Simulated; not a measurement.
Hf7+, configuration [Kr] 4d10 4f13 5s1 5p5 (not the ground configuration). Method: non-relativistic Kohn-Sham, PBE, spin-polarised, spherical densities, point nucleus; open shells are filled with parallel spins first (spin-orbit coupling, left out, can overturn this in heavy ions); relativity is left out, which matters for an element this heavy; computed with a radial shooting solver on a logarithmic mesh with Libxc functionals.

Normalised radial functions P(r) = r R(r), r in bohr:

r,5s down,4f up,5p down
0.001046,0.0388,0.0000,0.0008
0.001384,0.0501,0.0000,0.0014
0.001816,0.0636,0.0000,0.0024
0.002384,0.0800,0.0000,0.0041
0.003154,0.0998,0.0000,0.0070
0.00414,0.1213,0.0000,0.0116
0.005434,0.1435,0.0000,0.0191
0.00719,0.1638,0.0000,0.0314
0.009437,0.1759,0.0000,0.0497
0.01239,0.1726,0.0001,0.0767
0.01639,0.1430,0.0004,0.1155
0.02151,0.0792,0.0011,0.1634
0.02824,-0.0219,0.0029,0.2155
0.03736,-0.1506,0.0077,0.2572
0.04904,-0.2586,0.0189,0.2580
0.06437,-0.2828,0.0443,0.1850
0.08517,-0.1547,0.0997,0.0132
0.1118,0.1094,0.2029,-0.2101
0.1467,0.3661,0.3771,-0.3689
0.1942,0.3717,0.6373,-0.2987
0.2548,0.0093,0.9340,0.0444
0.3345,-0.4712,1.1880,0.4489
0.4391,-0.5838,1.2949,0.5438
0.5809,-0.0778,1.1964,0.1264
0.7625,0.6704,0.9441,-0.5379
1.001,1.1002,0.6332,-1.0028
1.324,0.9646,0.3421,-0.9930
1.738,0.5267,0.1434,-0.6280
2.282,0.1753,0.0420,-0.2524
3.019,0.0300,0.0071,-0.0554
3.963,0.0025,0.0006,-0.0062

5s down (empty): eigenvalue -148.68 eV, 4 radial nodes at r = 0.0268, 0.101, 0.256, 0.598 bohr, <r> = 1.16 bohr, 90 % of the charge inside 1.65 bohr. 4f up: eigenvalue -129.23 eV, 0 radial nodes, <r> = 0.614 bohr, 90 % of the charge inside 1.01 bohr. 5p down: eigenvalue -124.14 eV, 3 radial nodes at r = 0.0866, 0.248, 0.613 bohr, <r> = 1.25 bohr, 90 % of the charge inside 1.79 bohr.

The calculation behind this took 0.16 s of wall time on one thread (processor not recorded).
